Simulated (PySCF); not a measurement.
Job file and geometry (Å, from PBE0-D3(BJ)/def2-SVP) of an NMR shielding run on `C1CC(C2[CH2][GeH2][CH2]2)C1`, C7H14Ge, PySCF 2.14.0, density-fitted response routines, GIAO PBE0/pcSseg-1 NMR shielding, non-relativistic, gas phase; density fitting, a coarse starting grid and PySCF grid level 2 are the driver's defaults:

```
$ OMP_NUM_THREADS=1 python probes_run.py task.json out

{"job": {"kind": "nmr", "xc": "PBE0", "basis": "pcSseg-1"}, "charge": 0, "multiplicity": 1}
C      2.544673    -0.073600     0.155705
C      1.565362    -0.275459     1.331945
C      0.433980     0.387537     0.507937
C     -0.765592    -0.486991     0.201959
C     -1.655201    -0.855324     1.419307
Ge    -3.206559    -0.876570     0.197524
C     -1.806742     0.119910    -0.776072
C      1.427129     0.612442    -0.659008
H      3.410628     0.565924     0.380939
H      2.925861    -1.005766    -0.286650
H      1.369252    -1.325528     1.599185
H      1.835609     0.259716     2.253877
H      0.071767     1.330486     0.953410
H     -0.396434    -1.430663    -0.243351
H     -1.744198    -0.004543     2.115303
H     -1.362135    -1.746441     1.990705
H     -3.546239    -2.259399    -0.393148
H     -4.505836    -0.155099     0.608520
H     -1.627475    -0.043796    -1.847342
H     -1.931107     1.201611    -0.601241
H      1.616210     1.667671    -0.904122
H      1.147794     0.096778    -1.591014
```

Problem. What does the program print?

Solution. 
```
coarse grid: 78288 points
cycle   1  E = -2351.1714784393  dE =  1.416e-01  |g| = 9.444e-01  |ddm| = 4.250e+00
cycle   2  E = -2351.1020468573  dE =  6.943e-02  |g| = 1.047e+00  |ddm| = 1.301e+00
cycle   3  E = -2351.2644766404  dE = -1.624e-01  |g| = 1.246e-01  |ddm| = 9.105e-01
cycle   4  E = -2351.2680842641  dE = -3.608e-03  |g| = 4.971e-02  |ddm| = 1.808e-01
cycle   5  E = -2351.2686372644  dE = -5.530e-04  |g| = 7.498e-03  |ddm| = 5.393e-02
cycle   6  E = -2351.2686499497  dE = -1.269e-05  |g| = 2.040e-03  |ddm| = 9.364e-03
cycle   7  E = -2351.2686508071  dE = -8.574e-07  |g| = 5.479e-04  |ddm| = 2.134e-03
final grid: 166704 points
cycle   8  E = -2351.2686718512  dE = -1.260e-07  |g| = 6.855e-04  |ddm| = 3.254e-03
cycle   9  E = -2351.2686717777  dE =  7.345e-08  |g| = 9.086e-04  |ddm| = 1.343e-03
cycle  10  E = -2351.2686719551  dE = -1.774e-07  |g| = 4.383e-05  |ddm| = 7.556e-04
cycle  11  E = -2351.2686719556  dE = -4.393e-10  |g| = 1.541e-05  |ddm| = 6.093e-05
converged SCF energy = -2351.2686719556

GIAO shielding tensors (ppm)
atom      isotropic    diamagn.    paramagn.     s11        s22        s33       span
  0 C      168.541     251.802     -83.262    159.984    162.138    183.500     23.516
  1 C      158.368     250.159     -91.791    143.350    150.208    181.548     38.198
  2 C      139.804     244.949    -105.146    129.870    137.511    152.030     22.159
  3 C      137.847     245.007    -107.159    114.190    137.212    162.141     47.951
  4 C      164.170     249.037     -84.867    145.744    155.091    191.676     45.932
  5 Ge    1478.091    2758.075   -1279.984   1411.833   1493.906   1528.535    116.702
  6 C      164.198     247.291     -83.093    145.749    155.132    191.714     45.965
  7 C      158.391     247.973     -89.582    143.420    150.190    181.562     38.142
  8 H       29.446      29.231       0.215     26.181     26.371     35.784      9.603
  9 H       29.422      29.936      -0.514     25.876     26.796     35.593      9.718
 10 H       29.710      31.546      -1.835     25.859     29.691     33.581      7.723
 11 H       29.126      30.645      -1.519     25.555     27.373     34.450      8.894
 12 H       29.459      33.180      -3.721     25.907     30.973     31.496      5.589
 13 H       28.979      33.620      -4.641     26.354     28.443     32.141      5.788
 14 H       30.327      30.639      -0.312     26.301     29.599     35.082      8.781
 15 H       29.692      30.069      -0.377     24.748     27.619     36.709     11.961
 16 H       26.734      28.745      -2.010     20.890     22.076     37.237     16.347
 17 H       26.640      28.137      -1.497     20.249     21.425     38.247     17.998
 18 H       29.690      30.217      -0.528     24.748     27.617     36.705     11.956
 19 H       30.325      30.731      -0.406     26.295     29.592     35.087      8.792
 20 H       29.128      30.842      -1.713     25.557     27.374     34.454      8.897
 21 H       29.708      31.663      -1.955     25.857     29.690     33.577      7.720
```

Problem. Turn these shieldings into chemical shifts. Chemical shifts δ = σref − σ; ¹³C (184.41 ppm) and ¹H (31.27 ppm) vs TMS; GeMe4 for ⁷³Ge (1330.28 ppm), all at this level.

Solution. Averaging equivalent atoms: C 3: 46.6; C 2: 44.6; C 1/7: 26.0; C 4/6: 20.2; C 0: 15.9; Ge 5: -148; H 17: 4.63; H 16: 4.53; H 13: 2.29; H 11/20: 2.14; H 9: 1.85; H 8: 1.82; H 12: 1.81; H 15/18: 1.58; H 10/21: 1.56; H 14/19: 0.94 ppm. 

Relativistic effects, spin–orbit coupling among them, are left out; they matter for Ge and for the light atoms bonded to it.

Size and cost of the density-fitted run: 230 basis functions, 2.1 min wall time on 1 thread of an Intel Xeon, shared host; peak memory 1.1 GiB.
